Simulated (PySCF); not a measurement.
Ti(C5H4Me)Cl3, C₆H₇Cl₃Ti (singlet state).
Cartesian coordinates in Å at the PBE0-D3(BJ)/def2-SVP level; atoms count from 1:
```xyz
17
C6H7Cl3Ti angstrom
Ti    -0.2741   -0.4851   -1.3387
C      0.3384    0.5332    0.6665
C      1.1897    1.7568    0.6220
C     -1.0814    0.4916    0.6222
C     -1.4934   -0.8593    0.6093
C     -0.3314   -1.6697    0.6709
C      0.7911   -0.8151    0.7138
H      2.1547    1.5452    0.1416
H      1.3866    2.1297    1.6400
H      0.6940    2.5578    0.0561
H     -1.7332    1.3590    0.5390
H     -2.5167   -1.2183    0.5099
H     -0.3099   -2.7572    0.6275
H      1.8332   -1.1286    0.7134
Cl     1.7831   -0.4766   -2.1444
Cl    -1.2175    1.2569   -2.3079
Cl    -1.2416   -2.2212   -2.2808
```

Probes without a nucleus sit at each ring's centroid and 1 Å off its mean plane on both sides; NICS is minus the shielding there, NICSzz its component along the normal. Level: GIAO B3LYP/pcSseg-1 (pcSseg-2 on Ti) (PySCF, non-relativistic, gas phase) on the PBE0-D3(BJ)/def2-SVP geometry, one conformer.

Ring bond lengths (Å): C2–C4 1.421, C4–C5 1.412, C5–C6 1.418, C6–C7 1.411, C7–C2 1.423.

Q: Give the NICS values of each ring in ppm.

A: 
```json
{"ring": "C2–C4–C5–C6–C7", "type": "5-membered carbocycle", "NICS(0)": "-19.1", "NICS(1), two faces": "-11.3 / -25.5", "NICS(1)zz, two faces": "-23.8 / 42.7", "rms pucker (Å)": "0.01", "centre to ring atoms, mean (Å)": "1.21"}
```

Q: What can be read from them?

A: 
- C2–C4–C5–C6–C7: mean NICS(1)zz 9.5 ppm, deshielded. C2, C4, C5, C6, C7 have four or more neighbours, and the NICS criterion for π rings isn't applied. Ti1, outside the ring, lies only 1.00 Å from a NICS(1) probe, which then mostly feels that atom. The two faces differ by 66.5 ppm, so no symmetry operation interchanges them.

Q: What is the mean of the two in-plane components of NICS at the second NICS(1) probe listed for ring C2–C4–C5–C6–C7, 1 Å off the ring?

A: The isotropic value is a third of the trace: (3 × -25.5 − (42.7))/2 = -59.6 ppm.

Q: How do the values depend on the level or the medium?

A: 
```json
{"level": "B3LYP/pcSseg-1 (pcSseg-2 on Ti), gas", "NICS(0), C2–C4–C5–C6–C7": "-19.1", "mean NICS(1)zz, C2–C4–C5–C6–C7": "9.5"}
{"level": "PBE/pcSseg-1 (pcSseg-2 on Ti), gas", "NICS(0), C2–C4–C5–C6–C7": "-17.6", "mean NICS(1)zz, C2–C4–C5–C6–C7": "10.1"}
{"level": "PBE0/pcSseg-1 (pcSseg-2 on Ti), gas", "NICS(0), C2–C4–C5–C6–C7": "-19.5", "mean NICS(1)zz, C2–C4–C5–C6–C7": "7.0"}
```

The geometry is the same throughout.

On Intel Xeon Platinum 8259CL at 2.50 GHz, 2 threads, shared host with 96 logical CPUs at a one-minute load of 35, this took 61 s wall, 2.3 min CPU and 2.2 GiB of memory at its peak. This is the whole shielding run at B3LYP/pcSseg-1 (pcSseg-2 on Ti), SCF included.
